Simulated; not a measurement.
oxirane (C2H4O), singlet, geometry from GFN2-xTB; HF/6-311G** run with an electronic-structure code.

A correct input:

The program was given this input:
Input:
```yaml
crystal:
  periodic: [false, false, false]
  atoms:
    - {symbol: C, position_ang: [-0.00144414, 0.73000800, -0.35995311]}
    - {symbol: O, position_ang: [-0.00748305, 0.00189188, 0.82965293]}
    - {symbol: C, position_ang: [0.00790651, -0.73164183, -0.35653572]}
    - {symbol: H, position_ang: [0.91359944, 1.26850639, -0.57927564]}
    - {symbol: H, position_ang: [-0.91922625, 1.25674262, -0.59577996]}
    - {symbol: H, position_ang: [-0.90305435, -1.27117243, -0.58986961]}
    - {symbol: H, position_ang: [0.92977134, -1.25940866, -0.57336529]}
basis:
  gaussian:
    orbitals: 6-311G__.json
hamiltonian:
  xc: hf
```
The basis file holds 6-311G** in the JSON format of the Basis Set Exchange.

It converges to -152.90728 Eh.

Edit:
```diff
-    - {symbol: H, position_ang: [-0.91922625, 1.25674262, -0.59577996]}
+    - {symbol: H, position_ang: [-0.27677877, 0.88802839, -0.43070116]}
```

Question: What does the program do after this edit?

Answer: Two atoms were placed far too close. The run ends without an error, but with the wrong result: -150.00937 Eh against -152.90728 Eh for the correct input (2.90 Eh).

Edit:
```diff
 crystal:
-  periodic: [false, false, false]
+  periodic: [true, true, true]
   atoms:
```

Question: Predict the outcome of the edited job.

Answer: periodic was left true beside a Gaussian basis. The program stops before any SCF cycle: `Error: YAML parse error: error: line 2 column 3: crystal: missing field 'lattice' (a structure is typed as 'lattice' and 'atoms', a molecule's as 'atoms' in Å alone, or read from a run's directory, 'checkpoint')`.

Edit:
```diff
   xc: hf
+total_charge: 0.5
```

Question: What happens when this is run?

Answer: The charge isn't a whole number. The program stops before any SCF cycle: `Error: invalid value for 'total_charge': a molecule in open space takes a whole number`.

Edit:
```diff
   xc: hf
+magnetization: {spin_polarized: true, initial_magnetization: 1}
```

Question: What does the program do after this edit?

Answer: initial_magnetization was given the multiplicity, not the unpaired electrons. The program stops before any SCF cycle: `Error: a molecule whose nuclei and cores have a total charge of 24 cannot have a net charge of 0 together with 1 unpaired electrons`.
